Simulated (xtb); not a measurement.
xtb input:

```bash
xtb mol.xyz --gfn 2 --sp --chrg 0 --uhf 0
```
mol.xyz:
```
12

C     -1.86451500    -0.19305099    -0.30229087
C     -0.56333315    -0.04154812     0.48026975
C      0.64701013     0.05136304    -0.42749150
O      1.80978774     0.19009325     0.38569311
H     -1.85657416    -1.09701737    -0.91613990
H     -2.02991663     0.65781071    -0.96765210
H     -2.72100087    -0.25792182     0.36994247
H     -0.59818899     0.85497302     1.10460412
H     -0.42584240    -0.88977339     1.15582038
H      0.54058237     0.91196633    -1.10137152
H      0.71473927    -0.85110660    -1.04961729
H      2.58292759     0.24973953    -0.18405526
```

Q: Predict the final energy.

A: -14.55607 Eh (GFN2-xTB).
